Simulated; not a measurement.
The same group exchange along the group Al, Ga, In.

Isolated molecules relaxed with PBE0-D4/def2-TZVP; ΔE leaves out vibrations. CCSD(T)/CBS is the MP2 limit (def2-TZVPP, def2-QZVPP) plus CCSD(T) − MP2 in def2-TZVPP, frozen cores. DFT in def2-TZVPP. B3LYP here is the variant with VWN-RPA as its local correlation; programs differ in this. def2 core potentials past Kr. For Ga, In outer-core shells are correlated without core-valence functions, which leaves a few kJ/mol of doubt a bond. Scalar relativity is left out up to krypton. One conformer a species, not always the lowest.

| reaction | CCSD(T)/CBS(def2) (kJ/mol) |
| --- | --- |
| `C=[CH][AlH][F]` + `CCCCNC(C)C` → `CC(C)[NH][AlH][F]` + `C=CCCCC` | ? |
| `C=[CH][GaH][F]` + `CCCCNC(C)C` → `CC(C)[NH][GaH][F]` + `C=CCCCC` | -93 |
| `C=[CH][InH][F]` + `CCCCNC(C)C` → `CC(C)[NH][InH][F]` + `C=CCCCC` | -73 |

Question: Fill in the missing values. (Estimate.)

Answer: Computed: `C=[CH][AlH][F]` + `CCCCNC(C)C` → `CC(C)[NH][AlH][F]` + `C=CCCCC`: -128.1 kJ/mol.

Largest T1 diagnostic: 0.015, for `C=[CH][InH][F]`.

Wall times of runs on species here: PBE0-D4/def2-TZVP vibrational analysis (3 runs), 58 s to 4.8 min each. They ran on 2 to 4 threads (processor not recorded). Development build of the program.
